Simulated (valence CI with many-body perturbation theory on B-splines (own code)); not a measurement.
Th⁷⁶⁺: electric-dipole lines

Computed by valence CI with perturbative core correlation (CI+MBPT): four valence electrons over a frozen Dirac-Fock core [Ne], radial functions for each j: 11 s, 11 p, 10 d, 8 f, 5 g, 2 h, with the one-electron correlation potential Σ1, the two-electron term Σ2, the three-electron term Σ3, Breit, model QED; selected CI, second order for the rest, scaled by the run's own slope (own B-spline code, finite nucleus).

No measured spectrum was set against this ion. As an estimate, large intervals hold to a few tenths of a per cent, small ones and those within an open d or f shell to about a per cent. Among the levels kept, up to 600 cm⁻¹ of a level comes from second order outside the variational space, and about a tenth of that is noise between levels of different J, which matters for small intervals.

Lines 201 to 250 of 552 in falling wavelength, among levels below 30076 × 10³ cm⁻¹, chosen from the strongest by gf and those to the six lowest levels. Wavelengths and rates use the calculated energies. Electric multipoles are in the length gauge, E1 and E2 with the static RPA response of the core. Weak lines are less certain than strong ones. Lines between different terms over intervals too small for the method are left out, as are lines whose strength nearly cancels. The highest levels of a list are the least certain.

Levels are named by their leading jj configuration (3d3/2^4 stands for four electrons in 3d with j = 3/2), which in mixed levels can hold well under half, so a name can repeat and another be missing. Letters in brackets count levels of one name in rising energy.

```tsv
λ vac (Å)	Upper	Lower	A (s⁻¹)	S (a.u.) with core polarisation	S without
23.61	(3s^2 3d5/2^2) J=4	(3s^2 3p3/2 3d5/2) J=4	4.57e+11	2.67e-02	2.70e-02
23.58	(3s 3p1/2 3p3/2 3d5/2) J=3 [b]	(3s 3p1/2 3p3/2^2) J=2 [a]	1.63e+11	7.38e-03	7.46e-03
23.56	(3s 3p3/2^2 3d5/2) J=3 [c]	(3s 3p3/2^3) J=2	1.25e+12	5.65e-02	5.71e-02
23.52	(3s 3p1/2^2 3d5/2) J=2	(3s 3p1/2^2 3p3/2) J=2	1.19e+11	3.82e-03	3.86e-03
23.49	(3s 3p3/2^2 3d5/2) J=2 [b]	(3s 3p3/2^3) J=2	3.32e+11	1.06e-02	1.07e-02
23.47	(3p1/2^2 3d5/2^2) J=2	(3s 3p1/2 3d3/2 3d5/2) J=2 [a]	4.01e+11	1.28e-02	1.29e-02
23.39	(3s 3p1/2 3d5/2^2) J=1 [a]	(3s 3p1/2 3p3/2 3d5/2) J=1 [a]	4.74e+11	8.98e-03	9.07e-03
23.30	(3s 3p1/2 3d5/2^2) J=3 [a]	(3s 3p1/2 3p3/2 3d5/2) J=3 [a]	1.57e+11	6.86e-03	6.93e-03
23.29	(3s 3p1/2 3d5/2^2) J=4 [a]	(3s 3p1/2 3p3/2 3d5/2) J=4 [a]	4.43e+11	2.48e-02	2.51e-02
23.23	(3s 3p1/2 3d3/2 3d5/2) J=3 [b]	(3s 3p1/2 3p3/2 3d3/2) J=3 [a]	1.39e+11	6.04e-03	6.11e-03
22.78	(3s 3p1/2 3p3/2 3d5/2) J=3 [c]	(3s 3p1/2 3p3/2^2) J=2 [a]	2.06e+11	8.43e-03	8.52e-03
18.79	(3s^2 3p3/2^2) J=2	(3s^2 3p1/2 3d3/2) J=2	9.22e+08	1.51e-05	1.53e-05
18.37	(3s^2 3p3/2^2) J=2	(3s 3p1/2^2 3p3/2) J=1	9.31e+09	1.42e-04	1.44e-04
17.69	(3s^2 3p3/2^2) J=0	(3s 3p1/2^2 3p3/2) J=1	8.18e+09	2.23e-05	2.26e-05
17.55	(3s^2 3p3/2^2) J=2	(3s 3p1/2^2 3p3/2) J=2	3.24e+09	4.32e-05	4.37e-05
11.22	(3s 3p3/2^2 3d5/2) J=4 [a]	(3s^2 3p3/2 3d5/2) J=3	1.90e+12	1.19e-02	1.20e-02
11.06	(3s 3p3/2^2 3d5/2) J=0	(3s^2 3p3/2 3d5/2) J=1	4.15e+12	2.77e-03	2.81e-03
11.01	(3s 3p1/2 3p3/2 3d3/2) J=2 [a]	(3s^2 3p1/2 3d3/2) J=2	1.80e+11	5.94e-04	6.01e-04
10.99	(3s 3p3/2^2 3d3/2) J=3 [a]	(3s^2 3p3/2 3d3/2) J=2	2.71e+12	1.24e-02	1.26e-02
10.99	(3s 3p3/2^2 3d3/2) J=1 [a]	(3s^2 3p3/2 3d3/2) J=0	1.33e+12	2.61e-03	2.64e-03
10.97	(3s 3p1/2 3p3/2^2) J=2 [a]	(3s^2 3p1/2 3p3/2) J=2	6.04e+10	1.97e-04	2.00e-04
10.95	(3s 3p1/2 3p3/2 3d5/2) J=2 [a]	(3s^2 3p1/2 3d5/2) J=2	1.42e+12	4.59e-03	4.64e-03
10.92	(3s 3p3/2^2 3d3/2) J=2 [b]	(3s^2 3p3/2 3d3/2) J=1	2.26e+12	7.29e-03	7.37e-03
10.92	(3s 3p1/2 3p3/2 3d3/2) J=1 [a]	(3s^2 3p1/2 3d3/2) J=2	1.32e+11	2.55e-04	2.58e-04
10.88	(3p1/2 3p3/2^2 3d3/2) J=2 [b]	(3s 3p1/2 3p3/2 3d3/2) J=1 [d]	2.03e+12	6.44e-03	6.52e-03
10.87	(3s 3p3/2^2 3d5/2) J=5	(3s^2 3p3/2 3d5/2) J=4	3.63e+12	2.53e-02	2.56e-02
10.87	(3s 3p1/2 3p3/2 3d3/2) J=2 [a]	(3s 3p1/2^2 3p3/2) J=1	5.47e+11	1.73e-03	1.75e-03
10.86	(3s 3p1/2 3p3/2^2) J=2 [a]	(3s^2 3p1/2 3p3/2) J=1	2.83e+12	8.94e-03	9.05e-03
10.85	(3s 3p1/2 3p3/2 3d3/2) J=3 [a]	(3s^2 3p1/2 3d3/2) J=2	1.36e+11	5.98e-04	6.05e-04
10.84	(3p1/2 3p3/2^2 3d3/2) J=1 [a]	(3s 3p1/2 3p3/2 3d3/2) J=1 [c]	3.29e+12	6.20e-03	6.27e-03
10.83	(3s 3p3/2^2 3d5/2) J=4 [a]	(3s^2 3p3/2 3d5/2) J=4	2.62e+12	1.48e-02	1.50e-02
10.80	(3s 3p1/2 3p3/2 3d3/2) J=0 [a]	(3s 3p1/2^2 3p3/2) J=1	1.80e+11	1.12e-04	1.13e-04
10.80	(3p1/2 3p3/2^2 3d3/2) J=2 [c]	(3s 3p1/2 3p3/2 3d3/2) J=1 [d]	1.56e+12	4.84e-03	4.90e-03
10.80	(3s 3p3/2^2 3d3/2) J=4	(3s^2 3p3/2 3d3/2) J=3	6.26e+12	3.50e-02	3.54e-02
10.78	(3p1/2 3p3/2^2 3d3/2) J=1 [a]	(3s 3p1/2 3p3/2 3d3/2) J=1 [b]	2.34e+12	4.35e-03	4.40e-03
10.78	(3p1/2 3p3/2^2 3d3/2) J=0	(3s 3p1/2 3p3/2 3d3/2) J=1 [c]	1.08e+13	6.69e-03	6.77e-03
10.77	(3p1/2 3p3/2^2 3d3/2) J=3 [b]	(3s 3p1/2 3p3/2 3d3/2) J=2 [d]	7.84e+12	3.38e-02	3.42e-02
10.75	(3s 3p3/2^2 3d5/2) J=2 [a]	(3s^2 3p3/2 3d5/2) J=1	1.06e+12	3.24e-03	3.28e-03
10.74	(3p1/2 3p3/2^2 3d3/2) J=3 [a]	(3s 3p1/2 3p3/2 3d3/2) J=2 [c]	8.42e+11	3.61e-03	3.65e-03
10.73	(3s 3p1/2 3p3/2^2) J=3	(3s^2 3p1/2 3p3/2) J=2	2.01e+12	8.60e-03	8.70e-03
10.73	(3s 3p1/2 3p3/2 3d5/2) J=3 [b]	(3s^2 3p1/2 3d5/2) J=3	1.46e+12	6.23e-03	6.30e-03
10.72	(3p1/2 3p3/2^2 3d3/2) J=3 [a]	(3s 3p1/2 3p3/2 3d3/2) J=3 [c]	1.22e+12	5.21e-03	5.27e-03
10.70	(3p1/2^2 3p3/2^2) J=2	(3s^2 3p1/2 3d3/2) J=2	2.82e+11	8.52e-04	8.62e-04
10.69	(3s 3p1/2 3d3/2 3d5/2) J=2 [a]	(3s 3p1/2^2 3d5/2) J=2	1.53e+12	4.61e-03	4.67e-03
10.69	(3p1/2 3p3/2^2 3d3/2) J=4	(3s 3p1/2 3p3/2 3d3/2) J=3 [c]	5.11e+12	2.78e-02	2.81e-02
10.69	(3p1/2 3p3/2^2 3d3/2) J=2 [a]	(3s 3p1/2 3p3/2 3d3/2) J=2 [b]	4.05e+12	1.22e-02	1.23e-02
10.68	(3s 3p1/2 3p3/2 3d5/2) J=4 [b]	(3s^2 3p1/2 3d5/2) J=3	8.16e+11	4.42e-03	4.47e-03
10.68	(3p1/2 3p3/2^3) J=1	(3s 3p1/2 3p3/2^2) J=1 [b]	8.38e+12	1.51e-02	1.53e-02
10.64	(3s 3p1/2 3p3/2 3d5/2) J=2 [b]	(3s^2 3p1/2 3d5/2) J=3	1.78e+12	5.29e-03	5.35e-03
10.63	(3p1/2 3p3/2^2 3d3/2) J=1 [a]	(3s 3p1/2 3p3/2 3d3/2) J=2 [b]	2.41e+12	4.28e-03	4.34e-03
```

The run behind this took 3.5 min of wall time on one thread of Arm Neoverse N1. The host was shared with other jobs, which can slow a run.
